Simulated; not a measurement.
Cf+, 97 electrons, occupied as [Rn] 5f9.5 7s1 7p0.5 (fractional occupations, a model configuration).

Calculated with a radial shooting solver on a logarithmic mesh with Libxc functionals: Dirac Kohn-Sham, PBE, spin-unpolarised, spherical densities, point nucleus; open shells fill j = l - 1/2 first.

Energy parts (hartree):
part                       energy
total                 -33108.9393
kinetic                42296.3661
electron-nucleus      -87063.0637
Hartree                12197.2737
exchange-correlation    -539.5153

Orbitals (lengths in bohr, moments of r in powers of bohr; r(max) is where P^2 peaks):
| orbital | occ. | eigenvalue (hartree) | r(max) |
|---|---|---|---|
| 1s1/2 | 2 | -4978.185 | 0.007182 |
| 2s1/2 | 2 | -952.9418 | 0.04389 |
| 2p1/2 | 2 | -920.2189 | 0.03074 |
| 2p3/2 | 4 | -726.4276 | 0.04050 |
| 3s1/2 | 2 | -245.5368 | 0.1244 |
| 3p1/2 | 2 | -230.7579 | 0.1147 |
| 3p3/2 | 4 | -185.3588 | 0.1340 |
| 3d3/2 | 4 | -162.7518 | 0.1025 |
| 3d5/2 | 6 | -153.9111 | 0.1075 |
| 4s1/2 | 2 | -65.04570 | 0.2761 |
| 4p1/2 | 2 | -58.28287 | 0.2716 |
| 4p3/2 | 4 | -46.07302 | 0.3081 |
| 4d3/2 | 4 | -35.56211 | 0.2949 |
| 4d5/2 | 6 | -33.37474 | 0.3050 |
| 4f5/2 | 6 | -19.52816 | 0.2557 |
| 4f7/2 | 8 | -18.92874 | 0.2600 |
| 5s1/2 | 2 | -15.07761 | 0.5642 |
| 5p1/2 | 2 | -12.33532 | 0.5771 |
| 5p3/2 | 4 | -9.23434 | 0.6505 |
| 5d3/2 | 4 | -5.26373 | 0.6915 |
| 5d5/2 | 6 | -4.80344 | 0.7147 |
| 6s1/2 | 2 | -2.40810 | 1.187 |
| 6p1/2 | 2 | -1.59902 | 1.288 |
| 6p3/2 | 4 | -1.11151 | 1.499 |
| 5f5/2 | 6 | -0.53151 | 0.8617 |
| 5f7/2 | 3.5 | -0.47045 | 0.8798 |
| 7s1/2 | 1 | -0.38200 | 3.037 |
| 7p1/2 | 0.5 | -0.24628 | 3.722 |
| 7p3/2 | 0 | -0.20281 | 4.348 |

The highest occupied level is 7p1/2 at -6.702 eV. The density falls to 0.001 e/bohr^3 at r = 4.72 bohr.

The calculation behind this took 0.25 s (wall time) on one thread (processor not recorded).
